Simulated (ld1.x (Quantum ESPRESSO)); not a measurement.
**molybdenum (Mo): TM pseudisation with PBE, scalar-relativistic reference atom.**

Input for ld1.x (Quantum ESPRESSO) 7.5:

```
&input
   title='Mo', zed=42., rel=1, dft='PBE', iswitch=3,
   config='[Kr] 4d5 5s0 5p1',
   nld=3, rlderiv=4.40, eminld=-2.0, emaxld=5.0, deld=0.02
 /
 &inputp
   pseudotype=2, tm=.true., lloc=0,
   nlcc=.true.,
   file_pseudopw='Mo.UPF', file_wfcaegen='ae.wfc', file_wfcncgen='nc.wfc', file_beta='beta', file_chi='chi'
 /
3
5P  2  1   1.00   0.00  4.05  4.05  0.0
4D  3  2   5.00   0.00  2.30  2.30  0.0
5S  1  0   0.00   0.00  3.00  3.00  0.0
 &test
   configts(1)='4d5 5s0 5p1'
 /
```

Command:

```bash
ld1.x < Mo.in > Mo.out
```

Output (shortened: banner, matrices, multipoles, cross overlaps and the repeated all-electron block are left out):

```
Program LD1 v.7.5
     --------------------------- All-electron run ----------------------------

     Mo
     scalar relativistic calculation

     atomic number is 42.00
     dft =PBE   lsd =0 sic =0 latt =0  beta=0.20 tr2=1.0E-14
     Exchange-correlation= PBE
                           (   1   4   3   4   0   0   0)
     mesh =1229 r(mesh) = 100.71859 a.u. xmin = -7.00 dx = 0.01250
     1 Ry =  13.60569312 eV, c = 137.03599908

     n l     nl                  e(Ry)          e(Ha)          e(eV)
     1 0     1S 1( 2.00)     -1457.0402      -728.5201    -19824.0419
     2 0     2S 1( 2.00)      -205.8649      -102.9325     -2800.9351
     2 1     2P 1( 6.00)      -184.0461       -92.0230     -2504.0741
     3 0     3S 1( 2.00)       -35.1217       -17.5609      -477.8556
     3 1     3P 1( 6.00)       -27.9711       -13.9856      -380.5664
     4 0     4S 1( 2.00)        -4.8296        -2.4148       -65.7103
     4 1     4P 1( 6.00)        -2.9299        -1.4649       -39.8628
     3 2     3D 1(10.00)       -16.3385        -8.1693      -222.2971
     4 2     4D 1( 5.00)        -0.3698        -0.1849        -5.0311
     5 0     5S 1( 0.00)        -0.3663        -0.1832        -4.9840
     5 1     5P 1( 1.00)        -0.1282        -0.0641        -1.7437

     final scf error:  5.5E-15 reached in  28 iterations

     Etot =   -8097.013001 Ry,   -4048.506501 Ha, -110165.474110 eV

     Ekin =    8348.716882 Ry,    4174.358441 Ha,  113590.079864 eV
     Encl =  -19510.010054 Ry,   -9755.005027 Ha, -265447.209623 eV
     Eh   =    3311.119460 Ry,    1655.559730 Ha,   45050.075270 eV
     Exc  =    -246.839289 Ry,    -123.419645 Ha,   -3358.419620 eV

     normalization and overlap integrals

     s(1S/1S) =  1.000000  <r> =   0.0352  <r2> =    0.0017  r(max) =   0.0229
     s(2S/2S) =  1.000000  <r> =   0.1537  <r2> =    0.0279  r(max) =   0.1303
     s(2P/2P) =  1.000000  <r> =   0.1340  <r2> =    0.0219  r(max) =   0.1041
     s(3S/3S) =  1.000000  <r> =   0.4289  <r2> =    0.2107  r(max) =   0.3819
     s(3P/3P) =  1.000000  <r> =   0.4306  <r2> =    0.2158  r(max) =   0.3771
     s(4S/4S) =  1.000000  <r> =   1.1079  <r2> =    1.3923  r(max) =   0.9874
     s(4P/4P) =  1.000000  <r> =   1.2379  <r2> =    1.7593  r(max) =   1.0777
     s(3D/3D) =  1.000000  <r> =   0.4153  <r2> =    0.2074  r(max) =   0.3246
     s(4D/4D) =  1.000000  <r> =   1.9498  <r2> =    4.7667  r(max) =   1.3838
     s(5S/5S) =  1.000000  <r> =   3.5100  <r2> =   14.1774  r(max) =   2.8931
     s(5P/5P) =  1.000000  <r> =   5.0773  <r2> =   30.2836  r(max) =   4.0041

     ------------------------ End of All-electron run ------------------------

     --------------------- Generating NC pseudopotential ---------------------

      Generating local pot.: lloc=0, matching radius rcloc =   3.0000

      Computing core charge for nlcc:

       r > 1.42 : true rho core
       r < 1.42 : rho core = a sin(br)/r    a=   7.04  b=   1.79

      Integrated core pseudo-charge :   8.04

      Wfc   5P  rcut= 4.004  Using Troullier-Martins method

      Wfc   4D  rcut= 2.310  Using Troullier-Martins method

     ------------------- End of pseudopotential generation -------------------

     Computing logarithmic derivative in   4.39778
     Computing logarithmic derivative in   4.39778
     Computing the partial wave expansion
       no projector for channel:   0
     R is outside the sphere for l=    1 j= 0.00
     R is outside the sphere for l=    2 j= 0.00

     ---------------------- Testing the pseudopotential ----------------------

     Mo
     scalar relativistic calculation

     atomic number is 42.00   valence charge is  6.00
     dft =PBE   lsd =0 sic =0 latt =0  beta=0.20 tr2=1.0E-14
     mesh =1229 r(mesh) = 100.71859 xmin = -7.00 dx = 0.01250

     n l     nl             e AE (Ry)        e PS (Ry)    De AE-PS (Ry)
     3 2     4D   1( 5.00)       -0.36978       -0.36978        0.00000
     1 0     5S   1( 0.00)       -0.36632       -0.36632        0.00000
     2 1     5P   1( 1.00)       -0.12816       -0.12816        0.00000

     eps = 5.8E-16  iter =  6

     Etot =   -8097.013001 Ry,   -4048.506501 Ha, -110165.474110 eV
     Etotps =   -25.243063 Ry,     -12.621532 Ha,    -343.449372 eV

     Ekin =      18.056710 Ry,       9.028355 Ha,     245.674053 eV
     Encl =     -22.133124 Ry,     -11.066562 Ha,    -301.136492 eV
     Ehrt =      14.152664 Ry,       7.076332 Ha,     192.556807 eV
     Ecxc =     -15.193625 Ry,      -7.596813 Ha,    -206.719800 eV
     (Ecc =      -9.615863 Ry,      -4.807931 Ha,    -130.830476 eV)
     Epseu=     -20.125688 Ry,     -10.062844 Ha,    -273.823940 eV

     ---------------------- End of pseudopotential test ----------------------
```

Generation and configuration tests took about 1.5 s on one core of a shared server CPU.

Transferability test of the new file with ld1.x, input:

```
&input
   title='Mo', zed=42., rel=1, dft='PBE', iswitch=2,
   config='[Kr] 4d5 5s0 5p1'
 /
 &test
   file_pseudo='Mo.UPF', nconf=8,
   configts(1)='4d5 5s0 5p1',
   configts(2)='4d5 5s1 5p0',
   configts(3)='4d5 5s0 5p0',
   configts(4)='4d4 5s0 5p0',
   configts(5)='4d4 5s2 5p0',
   configts(6)='4d2 5s0 5p0',
   configts(7)='4d4 5s1 5p1',
   configts(8)='4d4 5s1 5p0'
 /
```

```bash
ld1.x < Mo.test.in > Mo.test.out
```

Pseudopotential blocks of its output, shortened (energy terms left out; the distinct warnings before each block abridged to one line each):

```
     ---------------------- Testing the pseudopotential ----------------------

     n l     nl             e AE (Ry)        e PS (Ry)    De AE-PS (Ry)
     3 2     4D   1( 5.00)       -0.36978       -0.36978        0.00000
     1 0     5S   1( 0.00)       -0.36632       -0.36632        0.00000
     2 1     5P   1( 1.00)       -0.12816       -0.12816        0.00000

     eps = 3.0E-15  iter =  4

     Etot =   -8097.013001 Ry,   -4048.506501 Ha, -110165.474109 eV
     Etotps =   -25.243064 Ry,     -12.621532 Ha,    -343.449379 eV

     ---------------------- End of pseudopotential test ----------------------

          ---------------------- Testing the pseudopotential ----------------------

     n l     nl             e AE (Ry)        e PS (Ry)    De AE-PS (Ry)
     3 2     4D   1( 5.00)       -0.27582       -0.27579       -0.00003
     1 0     5S   1( 1.00)       -0.30034       -0.29982       -0.00052
     2 1     5P   1( 0.00)       -0.07669       -0.07653       -0.00015

     eps = 5.8E-15  iter = 12

     Etot =   -8097.243804 Ry,   -4048.621902 Ha, -110168.614337 eV
     Etotps =   -25.473726 Ry,     -12.736863 Ha,    -346.587697 eV
     dEtot_ae =      -0.230802 Ry
     dEtot_ps =      -0.230662 Ry,   Delta E=      -0.000140 Ry

     ---------------------- End of pseudopotential test ----------------------

          ---------------------- Testing the pseudopotential ----------------------

     n l     nl             e AE (Ry)        e PS (Ry)    De AE-PS (Ry)
     3 2     4D   1( 5.00)       -0.76541       -0.76364       -0.00177
     1 0     5S   1( 0.00)       -0.72238       -0.72367        0.00129
     2 1     5P   1( 0.00)       -0.43422       -0.43556        0.00134

     eps = 1.9E-17  iter =  7

     Etot =   -8096.737397 Ry,   -4048.368698 Ha, -110161.724320 eV
     Etotps =   -24.966967 Ry,     -12.483483 Ha,    -339.692886 eV
     dEtot_ae =       0.275604 Ry
     dEtot_ps =       0.276097 Ry,   Delta E=      -0.000493 Ry

     ---------------------- End of pseudopotential test ----------------------

          ---------------------- Testing the pseudopotential ----------------------

     n l     nl             e AE (Ry)        e PS (Ry)    De AE-PS (Ry)
     3 2     4D   1( 4.00)       -1.53074       -1.55077        0.02003  !
     1 0     5S   1( 0.00)       -1.30116       -1.30627        0.00511  !
     2 1     5P   1( 0.00)       -0.93263       -0.93549        0.00285

     eps = 2.4E-16  iter =  7

     Etot =   -8095.600994 Ry,   -4047.800497 Ha, -110146.262764 eV
     Etotps =   -23.823112 Ry,     -11.911556 Ha,    -324.129951 eV
     dEtot_ae =       1.412008 Ry
     dEtot_ps =       1.419952 Ry,   Delta E=      -0.007944 Ry

     ---------------------- End of pseudopotential test ----------------------

          ---------------------- Testing the pseudopotential ----------------------

     n l     nl             e AE (Ry)        e PS (Ry)    De AE-PS (Ry)
     3 2     4D   1( 4.00)       -0.41543       -0.42967        0.01423  !
     1 0     5S   1( 2.00)       -0.35854       -0.35593       -0.00262
     2 1     5P   1( 0.00)       -0.10539       -0.10286       -0.00253

     eps = 4.3E-15  iter = 17

     Etot =   -8097.229206 Ry,   -4048.614603 Ha, -110168.415718 eV
     Etotps =   -25.451265 Ry,     -12.725633 Ha,    -346.282103 eV
     dEtot_ae =      -0.216204 Ry
     dEtot_ps =      -0.208201 Ry,   Delta E=      -0.008003 Ry

     ---------------------- End of pseudopotential test ----------------------

          Warning: n=3, l=2 expected 0 nodes, found 1
     ---------------------- Testing the pseudopotential ----------------------

     n l     nl             e AE (Ry)        e PS (Ry)    De AE-PS (Ry)
     3 2     4D   1( 2.00)       -3.40343       -3.50120        0.09778  !
     1 0     5S   1( 0.00)       -2.69065       -2.73925        0.04860  !
     2 1     5P   1( 0.00)       -2.17762       -2.21337        0.03575  !

     eps = 1.3E-17  iter =  7

     Etot =   -8090.731820 Ry,   -4045.365910 Ha, -110080.014279 eV
     Etotps =   -18.838407 Ry,      -9.419203 Ha,    -256.309584 eV
     dEtot_ae =       6.281182 Ry
     dEtot_ps =       6.404657 Ry,   Delta E=      -0.123475 Ry

     ---------------------- End of pseudopotential test ----------------------

          ---------------------- Testing the pseudopotential ----------------------

     n l     nl             e AE (Ry)        e PS (Ry)    De AE-PS (Ry)
     3 2     4D   1( 4.00)       -0.50858       -0.52580        0.01722  !
     1 0     5S   1( 1.00)       -0.42105       -0.41997       -0.00108
     2 1     5P   1( 1.00)       -0.15369       -0.15182       -0.00187

     eps = 8.5E-15  iter = 17

     Etot =   -8096.968939 Ry,   -4048.484469 Ha, -110164.874606 eV
     Etotps =   -25.190615 Ry,     -12.595308 Ha,    -342.735780 eV
     dEtot_ae =       0.044063 Ry
     dEtot_ps =       0.052449 Ry,   Delta E=      -0.008386 Ry

     ---------------------- End of pseudopotential test ----------------------

          ---------------------- Testing the pseudopotential ----------------------

     n l     nl             e AE (Ry)        e PS (Ry)    De AE-PS (Ry)
     3 2     4D   1( 4.00)       -0.93829       -0.95307        0.01478  !
     1 0     5S   1( 1.00)       -0.80656       -0.80569       -0.00087
     2 1     5P   1( 0.00)       -0.49297       -0.49079       -0.00218

     eps = 2.2E-15  iter =  9

     Etot =   -8096.651146 Ry,   -4048.325573 Ha, -110160.550817 eV
     Etotps =   -24.875105 Ry,     -12.437552 Ha,    -338.443044 eV
     dEtot_ae =       0.361855 Ry
     dEtot_ps =       0.367959 Ry,   Delta E=      -0.006104 Ry

     ---------------------- End of pseudopotential test ----------------------
```
